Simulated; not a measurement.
Input (B2PLYP/def2-TZVPD) for triplet GaCl, an excited state (the ground state is a singlet):

Input:
```yaml
crystal:
  periodic: [false, false, false]
  atoms:
    - {symbol: Ga, position_ang: [-0.00000000, -0.00000000, -0.77799776]}
    - {symbol: Cl, position_ang: [0.00000000, 0.00000000, 1.41870179]}
basis:
  gaussian:
    orbitals: def2-TZVPD
hamiltonian:
  xc: {name: B2PLYP}
magnetization: {spin_polarized: true, initial_magnetization: 2}
correlation: {electrons: outside_noble_gas}
```

End of the output:

```
integrals: 0.07 GiB planned
617 factors; integrals over basis functions are off by at most 1.1e-3 eV
mean field: 0.47 GiB planned
mean field evaluation 1: about -64881.7485 eV, gradient 1.1e1 eV
mean field evaluation 2: about -64881.8020 eV, gradient 1.1e1 eV
mean field evaluation 4: about -64882.5110 eV, gradient 1.3e0 eV
mean field evaluation 8: about -64882.5499 eV, gradient 1.4e-1 eV
mean field evaluation 16: about -64882.5506 eV, gradient 1.6e-4 eV
mean field -64882.55061658 eV, -2384.3897561870 hartree, gradient 9.8e-6 eV, S^2 2.005902; 0 other end points of the search recorded, 0 dependent functions left out
19 core orbitals not correlated
reference -64882.55074501 eV, -2384.3897609066 hartree; 6, 4 occupied and 75, 77 virtual orbitals, 617 factors
second order -7.34050386 eV of doubles, -0.00000000 eV of singles
Total energy: -64884.53268105 eV, -2384.4625957127 hartree
```
